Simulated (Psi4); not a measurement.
Input for Psi4 (the HSS radical, with its S–H bond stretched to 1.25 times its relaxed length):
```
memory 2 GB

molecule mol {
0 2
S     0.910678   -0.451848   -0.020820
S    -0.805737    0.486376    0.019108
H    -1.897383   -0.812157    0.029455
}

set {
  basis 6-31g**
  reference uhf
  stability_analysis check
  scf_type pk
}

energy('scf')
print_variables()
```

What is the computed number of basis functions (HF/6-31G** in Psi4)?

43

What <S^2> does HF/6-31G** give?

0.768

What dipole moment does HF/6-31G** give?

1.09 D

Estimate the total energy that HF/6-31G** returns for this input.

-1591.100102 Ry

These values belong to the state on which the SCF converged, which isn't shown to be the lowest.
